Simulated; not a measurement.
Spin states of NaF, started from a rough parent molecule geometry. Each multiplicity (1, 3) was relaxed separately from this start (or a copy with other small noise):

```xyz
2

Na    -0.4755    -0.3750    -0.6319
F      0.4755     0.3750     0.6319
```

Charge 0. Energies are electronic, without zero-point terms. Runs at multiplicity 5 are not shown (unconverged, doubtful or too high), so this orders the listed states alone. The multiplicity alone is fixed; the spatial state is the one that the search reached.

Results with PBE/def2-TZVP (unrestricted):

```json
[
 {"state": "singlet", "ΔE (kcal/mol)": "0.0", "<S²>": "0.00", "point group": "C∞v", "bonding": "same bonds", "Hessian": "minimum"},
 {"state": "triplet", "ΔE (kcal/mol)": "112.2", "<S²>": "2.00", "point group": "C∞v", "bonding": "complex of Na + F (closest contact Na···F 3.6 Å), [F].[Na]", "Hessian": "minimum of the loosely bound pieces"}
]
```

- singlet: Bonds (Å): Na1–F2 1.940.
- triplet: Shortest distance (Å): Na1···F2 3.57.

triplet: Which piece holds the spin is not read from the run.
triplet: Distances between the pieces and their soft modes are only loosely converged.
